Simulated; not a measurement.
Reactions of CH$_{6}$ClNOSi, SMILES `CO[SiH](N)Cl`.

Computed with an electronic-structure code on PBE0-D4/def2-TZVP structures; ΔE is electronic, products minus reactants. CCSD(T)/CBS adds triple-zeta CCSD(T) − MP2 to the extrapolated MP2 energy (def2 sets, frozen cores). This one scheme is used for every species. Functionals use def2-TZVPP. B3LYP here is the variant with VWN-RPA as its local correlation; programs differ in this. For Ge, Se, V outer-core shells are correlated without core-valence functions, which leaves a few kJ/mol of doubt a bond. Scalar relativity is left out up to krypton. One conformer a species, not always the lowest.

```csv
reaction,r2SCAN-D4 (eV),PBE0-D4 (eV),ωB97X-V (eV),B3LYP-D4 (eV),CCSD(T)/CBS(def2) (eV)
`CO[SiH](N)Cl` + `N[SiH2]S[SiH3]` → `N[SiH2]S[SiH](N)Cl` + `CO[SiH3]`,0.10,0.08,0.10,0.06,0.11
`CO[SiH](N)Cl` + `[NH2][V]([NH2])(=[O])[OH]` → `CO[SiH](O)Cl` + `[NH2][V]([NH2])([NH2])=[O]`,0.05,0.04,0.06,0.03,-0.01
`CO[SiH](N)Cl` + `[SiH3][BH][AlH][SiH3]` → `CO[Si](N)([SiH3])Cl` + `[BH2][AlH][SiH3]`,0.00,-0.04,-0.04,-0.06,-0.02
`CO[SiH](N)Cl` + `O=[CH][GeH3]` → `N[SiH](Cl)[GeH3]` + `COC=O`,0.08,0.02,0.14,0.18,0.23
`CO[SiH](N)Cl` + `C=C[SiH](N)Cl` → `N[Si@@H](Cl)[Si@@H](N)Cl` + `C=COC`,1.53,1.42,1.57,1.55,1.70
`CO[SiH](N)Cl` + `N[SiH3]` → `N[SiH](Cl)N[SiH3]` + CH₃OH,0.34,0.28,0.34,0.33,0.30
`CO[SiH](N)Cl` + `N[Si](F)(F)[SiH3]` → `N[SiH](F)Cl` + `CO[Si](N)(F)[SiH3]`,-0.01,-0.01,-0.01,-0.01,-0.01
`CO[SiH](N)Cl` + `CO[SiH2]N` → `CO[Si@@H](N)[Si@@H](N)OC` + HCl,1.41,1.30,1.40,1.35,1.43
`CO[SiH](N)Cl` + `B[SeH]` → `B[Se]C` + `N[SiH](O)Cl`,-0.59,-0.59,-0.53,-0.53,-0.61
`CO[SiH](N)Cl` + `C=CCCO` → `C=C[Si](N)(Cl)OC` + ethanol,-0.42,-0.41,-0.39,-0.45,-0.42
```

Largest T1 diagnostic: 0.032, for `[NH2][V]([NH2])([NH2])=[O]`, so its coupled-cluster energy is less sure.

Wall times of runs on species here (2 to 20 atoms): PBE0-D4/def2-TZVPP single point (31 runs), 0.2 to 15 s each on 2 to 4 threads, plus one NVIDIA H100 GPU for 6 of the runs; PBE0-D4/def2-TZVP vibrational analysis (18 runs), 1.5 s to 3.3 min each on 2 to 4 threads. They ran on various AMD EPYC, Arm Neoverse and Intel Xeon processors (where recorded). Some hosts and some GPUs were shared with other jobs. The program was a development build.
